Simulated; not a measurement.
Compare A (`[SeH][SiH]1CO1`) with its isomer B (`[SeH]C1O[SiH2]1`).

Gas-phase electronic energies from the program, PBE0-D4/def2-TZVP geometries. CBS: MP2 limit from def2 TZ/QZ plus the TZ coupled-cluster correction, frozen cores. Functionals use def2-TZVPP. For Se outer-core shells are correlated without core-valence functions, which leaves a few kJ/mol of doubt a bond. Scalar relativity is left out up to krypton. One conformer a species, not always the lowest.

Q: Which isomer does CCSD(T)/CBS put lower? Give the gap. (Best estimate.)

A: The calculation gave: A, by 26.1 kcal/mol.

Q: Give E(B) − E(A) in kcal/mol with B2PLYP, MP2/def2-TZVPP, HF/def2-TZVPP, r2SCAN-D4, PBE-D4, ωB97M-V, CCSD(T)/def2-TZVPP. (Estimate.)

A: Computed: B2PLYP 25.5, MP2/def2-TZVPP 25.5, HF/def2-TZVPP 27.4, r2SCAN-D4 26.4, PBE-D4 25.1, ωB97M-V 25.9, CCSD(T)/def2-TZVPP 25.2. None reverses the order clearly.

Largest T1 diagnostic: 0.013.

In def2-TZVPP, CCSD(T) changes the Hartree–Fock value by −2.3 kcal/mol (the triples alone add −0.5 kcal/mol) and MP2 changes it by −2.0 kcal/mol. From PBE to PBE0 (25 % exact exchange), in def2-TZVPP and without D4, E(B) − E(A) moves by +1.3 kcal/mol.

Wall-clock times of runs on species here (8 atoms): PBE-D4/def2-TZVPP single point (2 runs), 1.6 to 1.9 s each; r2SCAN-D4/def2-TZVPP single point (2 runs), 3.6 to 3.9 s each; PBE0-D4/def2-TZVP relaxation (2 runs), 20 to 27 s each; PBE0-D4/def2-TZVP vibrational analysis, 79 s. They ran on 4 threads of Arm Neoverse V2. The hosts were shared with other jobs. The program was a development build.
